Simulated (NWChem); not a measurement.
System: C$_{4}$H$_{6}$O; SMILES CC1=COC1

Here is an NWChem input.

```
start job
memory heap 200 mb stack 900 mb global 1100 mb
geometry units angstroms noautoz
  C      0.001100    -1.966558     0.003191
  C     -0.044187    -0.480406     0.022114
  C     -0.949517     0.495245     0.187654
  O     -0.117130     1.604291     0.050300
  C      0.974489     0.632283    -0.147787
  H      0.667212    -2.367885     0.779688
  H      0.363038    -2.355020    -0.959002
  H     -0.996259    -2.386098     0.174568
  H     -2.011448     0.619626     0.374297
  H      1.422038     0.761744    -1.138688
  H      1.732055     0.748619     0.634200
end
basis spherical
  * library def2-svp
end
dft
  xc b3lyp
  iterations 150
  mulliken
end
task dft energy
```

Output (shortened):

```
             Northwest Computational Chemistry Package (NWChem) 7.3.0
             --------------------------------------------------------

 CS  symmetry detected

                             Geometry "geometry" -> ""
                             -------------------------

 Output coordinates in angstroms (scale by  1.889725989 to convert to a.u.)

  No.       Tag          Charge          X              Y              Z
 ---- ---------------- ---------- -------------- -------------- --------------
    1 C                    6.0000    -0.00039724    -1.96499701     0.00000000
    2 C                    6.0000    -0.04787155    -0.47879280     0.00000000
    3 C                    6.0000    -0.96792455     0.49712894     0.00000000
    4 O                    8.0000    -0.12402484     1.60597994     0.00000000
    5 C                    6.0000     0.98513994     0.63365101     0.00000000
    6 H                    1.0000     0.52183278    -2.36004121     0.88257156
    7 H                    1.0000     0.52183278    -2.36004121    -0.88257156
    8 H                    1.0000    -1.01248022    -2.38427841     0.00000000
    9 H                    1.0000    -2.04609929     0.62180023     0.00000000
   10 H                    1.0000     1.59671655     0.75639011    -0.89991870
   11 H                    1.0000     1.59671655     0.75639011     0.89991870

 Effective nuclear repulsion energy (a.u.)     168.1102805578

      Symmetry information
      --------------------

 Group name             Cs
 Group number              2
 Group order               2
 No. of unique centers     9

                                 NWChem DFT Module
                                 -----------------

 Summary of "ao basis" -> "ao basis" (spherical)
 ------------------------------------------------------------------------------
       Tag                 Description            Shells   Functions and Types
 ---------------- ------------------------------  ------  ---------------------
 C                          def2-svp                 6       14   3s2p1d
 O                          def2-svp                 6       14   3s2p1d
 H                          def2-svp                 3        5   2s1p

      Symmetry analysis of basis
      --------------------------

        a'         68
        a"         32

            General Information
            -------------------
          SCF calculation type: DFT
          Wavefunction type:  closed shell.
          No. of atoms     :    11
          No. of electrons :    38
           Alpha electrons :    19
            Beta electrons :    19
          Charge           :     0
          Spin multiplicity:     1
          Use of symmetry is: on ; symmetry adaption is: on
          Maximum number of iterations: 150
          AO basis - number of functions:   100
                     number of shells:    48
          Convergence on energy requested:  1.00D-06
          Convergence on density requested:  1.00D-05
          Convergence on gradient requested:  5.00D-04

              XC Information
              --------------
                         B3LYP Method XC Potential
                     Hartree-Fock (Exact) Exchange  0.200
                        Slater Exchange Functional  0.800 local
                    Becke 1988 Exchange Functional  0.720 non-local
              Lee-Yang-Parr Correlation Functional  0.810
                  VWN I RPA Correlation Functional  0.190 local

             Grid Information
             ----------------
          Grid used for XC integration:  medium
          Radial quadrature: Mura-Knowles
          Angular quadrature: Lebedev.
          Tag              B.-S. Rad. Rad. Pts. Rad. Cut. Ang. Pts.
          ---              ---------- --------- --------- ---------
          C                   0.70       49          10.0       434
          O                   0.60       49          11.0       434
          H                   0.35       45          11.0       434
          Grid pruning is: on
          Number of quadrature shells:   425
          Spatial weights used:  Erf1

      Superposition of Atomic Density Guess
      -------------------------------------

 Sum of atomic energies:        -228.18607004

      Non-variational initial energy
      ------------------------------

 Total energy =    -231.368484
 1-e energy   =    -640.821023
 2-e energy   =     241.342259
 HOMO         =      -0.246888
 LUMO         =       0.047390

      Symmetry analysis of molecular orbitals - initial
      -------------------------------------------------

  Numbering of irreducible representations:

     1 a'          2 a"

  Orbital symmetries:

     1 a'          2 a'          3 a'          4 a'          5 a'
     6 a'          7 a'          8 a'          9 a'         10 a'
    11 a'         12 a"         13 a'         14 a"         15 a'
    16 a'         17 a"         18 a'         19 a"         20 a"
    21 a'         22 a'         23 a'         24 a'         25 a'
    26 a"         27 a"         28 a'         29 a'

     ---------------------------------------------
      Total Density - Mulliken Population Analysis
     ---------------------------------------------

    Atom       Charge   Shell Charges
 -----------   ------   -------------------------------------------------------
    1 C    6     6.12   1.99  0.95  0.11  2.05  1.00  0.03
    2 C    6     6.37   1.99  0.99  0.27  2.01  1.06  0.05
    3 C    6     5.74   1.99  0.95  0.33  1.76  0.64  0.07
    4 O    8     8.62   1.99  1.11  0.72  2.93  1.86  0.01
    5 C    6     5.69   1.99  0.94  0.18  1.77  0.76  0.05
    6 H    1     0.90   0.67  0.20  0.03
    7 H    1     0.90   0.67  0.20  0.03
    8 H    1     0.90   0.67  0.21  0.03
    9 H    1     0.93   0.68  0.23  0.02
   10 H    1     0.92   0.69  0.21  0.02
   11 H    1     0.92   0.69  0.21  0.02

   convergence    iter        energy       DeltaE   RMS-Dens  Diis-err
 ---------------- ----- ----------------- --------- --------- ---------
 d= 0,ls=0.0,diis     1   -230.9494998475 -3.99D+02  1.23D-02  5.36D-01
 d= 0,ls=0.0,diis     2   -230.9523237629 -2.82D-03  6.36D-03  6.36D-01
 d= 0,ls=0.0,diis     3   -231.0086619503 -5.63D-02  2.05D-03  8.61D-02
 d= 0,ls=0.0,diis     4   -231.0150320026 -6.37D-03  9.55D-04  1.30D-02
 d= 0,ls=0.0,diis     5   -231.0164659714 -1.43D-03  2.73D-04  1.00D-03
  Resetting Diis
 d= 0,ls=0.0,diis     6   -231.0165896871 -1.24D-04  6.89D-05  7.60D-05
 d= 0,ls=0.0,diis     7   -231.0165990923 -9.41D-06  1.78D-05  1.19D-06
 d= 0,ls=0.0,diis     8   -231.0165990036  8.88D-08  9.98D-06  1.93D-06

         Total DFT energy =     -231.016599003572
      One electron energy =     -645.059276305356
           Coulomb energy =      278.412410257531
    Exchange-Corr. energy =      -32.480013513545
 Nuclear repulsion energy =      168.110280557798

 Numeric. integr. density =       37.999997195803

                  Occupations of the irreducible representations
                  ----------------------------------------------

                     irrep           alpha         beta
                     --------     --------     --------
                     a'               15.0         15.0
                     a"                4.0          4.0

                       DFT Final Molecular Orbital Analysis
                       ------------------------------------

 Vector   17  Occ=2.000000D+00  E=-3.298292D-01  Symmetry=a'
              MO Center=  1.1D-01,  2.9D-01,  8.3D-16, r^2= 3.0D+00
   Bfn.  Coefficient  Atom+Function         Bfn.  Coefficient  Atom+Function
  ----- ------------  ---------------      ----- ------------  ---------------
    47      0.351940   4 O  py               61     -0.303669   5 C  py
    50      0.252014   4 O  py               18      0.235131   2 C  px
    19      0.222533   2 C  py               59      0.218543   5 C  s
     5     -0.186817   1 C  py                3     -0.183428   1 C  s
    81      0.166611   8 H  s                60     -0.165387   5 C  px

 Vector   18  Occ=2.000000D+00  E=-3.279860D-01  Symmetry=a"
              MO Center=  1.9D-01,  9.8D-01,  1.2D-15, r^2= 2.1D+00
   Bfn.  Coefficient  Atom+Function         Bfn.  Coefficient  Atom+Function
  ----- ------------  ---------------      ----- ------------  ---------------
    48      0.421729   4 O  pz               34      0.287721   3 C  pz
    51      0.288218   4 O  pz               62     -0.249764   5 C  pz
    91      0.233255  10 H  s                96     -0.233255  11 H  s
    37      0.204715   3 C  pz               92      0.139581  10 H  s
    97     -0.139581  11 H  s                20      0.088346   2 C  pz

 Vector   19  Occ=2.000000D+00  E=-2.163453D-01  Symmetry=a"
              MO Center= -2.4D-01,  2.4D-01,  5.1D-16, r^2= 2.3D+00
   Bfn.  Coefficient  Atom+Function         Bfn.  Coefficient  Atom+Function
  ----- ------------  ---------------      ----- ------------  ---------------
    20      0.400677   2 C  pz               48     -0.391659   4 O  pz
    23      0.333188   2 C  pz               51     -0.319523   4 O  pz
    34      0.297618   3 C  pz               37      0.176518   3 C  pz
    71     -0.117695   6 H  s                76      0.117695   7 H  s
    72     -0.095643   6 H  s                77      0.095643   7 H  s

 Vector   20  Occ=0.000000D+00  E= 2.366458D-02  Symmetry=a"
              MO Center= -3.2D-01,  4.4D-02,  3.0D-15, r^2= 3.1D+00
   Bfn.  Coefficient  Atom+Function         Bfn.  Coefficient  Atom+Function
  ----- ------------  ---------------      ----- ------------  ---------------
    37      0.613027   3 C  pz               23     -0.520651   2 C  pz
    34      0.447889   3 C  pz               20     -0.399064   2 C  pz
    92     -0.361983  10 H  s                97      0.361983  11 H  s
    72      0.297578   6 H  s                77     -0.297578   7 H  s
    65     -0.228505   5 C  pz               51     -0.193015   4 O  pz

[...]
```

Level: B3LYP/def2-SVP. All runs use the structure optimised with B3LYP/6-31G* (spherical d).
